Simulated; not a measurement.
The numbers below are computed, except where a source is named.
Species: Zr4+. Configuration: [Kr]. Code: a radial shooting solver on a logarithmic mesh with Libxc functionals. Model: Dirac Kohn-Sham, AM05, spin-unpolarised, spherical densities, finite nucleus; Fermi nuclear charge, rms radius 4.2694 fm.

Radial electron density D(r) = 4 pi r^2 rho(r):

```
   r/bohr * D(r) (the largest magnitude, 61.5, reaches the edge; | marks zero)
 0.002731 |   *
 0.003104 |    *
 0.003528 |     *
 0.004009 |      *
 0.004557 |        *
 0.005221 |          *
 0.005934 |            *
 0.006744 |              *
 0.007665 |                 *
 0.008711 |                    *
 0.009901 |                        *
  0.01125 |                           *
  0.01289 |                               *
  0.01465 |                                   *
  0.01665 |                                      *
  0.01893 |                                         *
  0.02151 |                                           *
  0.02445 |                                            *
  0.02779 |                                            *
  0.03184 |                                           *
  0.03618 |                                         *
  0.04113 |                                       *
  0.04674 |                                      *
  0.05312 |                                     *
  0.06038 |                                      *
  0.06862 |                                        *
  0.07862 |                                             *
  0.08936 |                                                 *
   0.1016 |                                                     *
   0.1154 |                                                      *
   0.1312 |                                                    *
   0.1491 |                                                *
   0.1695 |                                          *
   0.1942 |                                    *
   0.2207 |                                 *
   0.2508 |                                *
    0.285 |                                   *
    0.324 |                                      *
   0.3682 |                                        *
   0.4185 |                                      *
   0.4794 |                                *
   0.5449 |                        *
   0.6193 |                 *
   0.7039 |            *
      0.8 |         *
   0.9093 |       *
    1.033 |       *
    1.184 |       *
    1.346 |     *
    1.529 |    *
    1.738 |  *
    1.976 | *
    2.245 |*
    2.552 *
    2.924 *
    3.323 *
    3.777 *
    4.293 *
```

D(r) has 3 maxima, at r = 0.0261, 0.115, 0.368 bohr, and minima at 0.0531, 0.235 bohr, inside which lie 2.07, 11.07 electrons.

The run behind this needed 0.13 s (wall time) on one thread (processor not recorded).
